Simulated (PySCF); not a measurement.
H₆O₄SiTi, multiplicity 1. Atoms are numbered in the order given.

```xyz
12

Si    -2.6516    -0.4456    -0.1024
O     -1.0210    -0.1669    -0.0299
Ti     0.7564     0.1275     0.0298
O      1.6343    -1.4327    -0.0325
O      1.1821     0.9789     1.5474
O      1.2547     1.1344    -1.3654
H     -3.3989     0.7024     0.4904
H     -2.9984    -1.6841     0.6552
H     -3.0845    -0.6162    -1.5208
H      2.1927    -1.8606     0.6276
H      1.5460     1.8618     1.6841
H      1.8239     0.9220    -2.1149
```
Charge 0, spin multiplicity 1.

The structure is a stationary point at B3LYP-D3(BJ)/def2-SVP. The spin state was assumed, not searched. Other conformers were not sampled.

Method: PBE0/def2-TZVP (PySCF).

ESP charges are fitted to the potential on shells at 1.4 to 2.0 van der Waals radii. Atomic charges (e):

```
atom  meta-Löwdin  Mulliken    IAO  Löwdin  ESP fit
----  -----------  --------  -----  ------  -------
Si1          0.74      0.30   0.88    0.15     0.25
O2          -0.81     -0.67  -0.84   -0.16    -0.29
Ti3           [?]      1.58   1.55    0.39     1.20
O4          -0.73     -0.71  -0.75   -0.26    -0.78
O5          -0.73     -0.71  -0.75   -0.26    -0.79
O6          -0.73     -0.71  -0.75   -0.26    -0.78
H7            [?]     -0.04  -0.15   -0.04    -0.06
H8            [?]     -0.04  -0.15   -0.04    -0.06
H9            [?]     -0.04  -0.15   -0.04    -0.06
H10           [?]      0.34   0.38    0.18     0.46
H11           [?]      0.34   0.38    0.18     0.46
H12           [?]      0.34   0.38    0.18     0.46
```

Question: Some entries are withheld; supply them. (Estimate from the structure and the level; the computed values follow.)

Answer: 
- Ti3, meta-Löwdin: 1.51
- H7, meta-Löwdin: -0.11
- H8, meta-Löwdin: -0.11
- H9, meta-Löwdin: -0.11
- H10, meta-Löwdin: 0.36
- H11, meta-Löwdin: 0.36
- H12, meta-Löwdin: 0.36
